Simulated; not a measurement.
The structure below was handed to an optimiser as a first guess. [ZrFCl2]+, start shape: trigonal planar.

```xyz
4

Zr     0.1183     0.0000     0.0000
F      2.5574     0.0000     0.0000
Cl    -1.3378     2.5220     0.0000
Cl    -1.3378    -2.5220     0.0000
```
Charge +1, spin multiplicity 1.

### Question
Where does a relaxation with PBE0-D3(BJ)/def2-TZVP with def2 ECPs, restricted take it?

### Answer
After 9 energy evaluations the energy has fallen by 162.3 kcal/mol and the intended bonds are there, in a shape that is trigonal planar. The end point (C2v): first-order saddle, 88i cm⁻¹. The lowest imaginary mode moves mainly F2, Zr1. The symmetry of the start probably held the run here.
Followed downhill from there, the structure relaxes by a further 3.42 kcal/mol and now the bonds are those of the previous point, in a shape that is pyramidal, angles summing to 327° (now against before: sorted bond angles differing by up to 11°). The end point (Cs): minimum.

Final geometry:
```xyz
4

Zr     0.1518     0.0000    -0.4593
F      1.8104     0.0000     0.3285
Cl    -0.9811     1.8336     0.1975
Cl    -0.9811    -1.8336     0.1975
```

Bonds are judged by distance (1.2 times the sum of covalent radii, 1.32 for bridging hydrogen, 1.5 where pieces are held stiffly; atoms across a flat four-ring of two O, N, S or halogen bridges, and doubly bridged s-block atoms, are not joined).
